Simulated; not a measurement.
Input file:

```yaml
crystal:
  periodic: [false, false, false]
  atoms:
    - { symbol: Al, position_ang: [-1.5092, -0.1597, -0.2515] }
    - { symbol: H, position_ang: [-0.2644, -0.9391, 1.1183] }
    - { symbol: F, position_ang: [-2.5052, -1.1572, -1.1306] }
    - { symbol: F, position_ang: [-2.3147, 0.8381, 0.8048] }
    - { symbol: H, position_ang: [0.6332, -0.5837, 1.0013] }
    - { symbol: Si, position_ang: [1.112, 0.4591, -0.4938] }
    - { symbol: H, position_ang: [1.1318, 1.1329, 0.829] }
    - { symbol: H, position_ang: [1.9736, 1.2912, -1.3612] }
    - { symbol: H, position_ang: [1.743, -0.8817, -0.5162] }
basis:
  gaussian: { orbitals: def2-SVP }
hamiltonian:
  xc: b3lyp
relax:
  f_tol: 0.15
  max_steps: 25
  restrain:
    - { distance: [0, 5], at: 2.32, k: 30.0 }
    - { distance: [4, 1], at: 0.62, k: 30.0 }
    - { distance: [0, 1], at: 2.82, k: 30.0 }
    - { distance: [4, 5], at: 2.72, k: 30.0 }
```

Run as:

```bash
$ dft run input.yaml --threads 2 --pin off --max-ram 3072MiB --backend cpu --events-out ev --progress --plain --runs-dir out
```

Hardware: 2 threads of Arm Neoverse V2 (shared host).

Problem. Roughly how long does this run take, and how much memory?

Solution. 18 s, with a peak of 0.17 GiB, for 11 ionic steps.
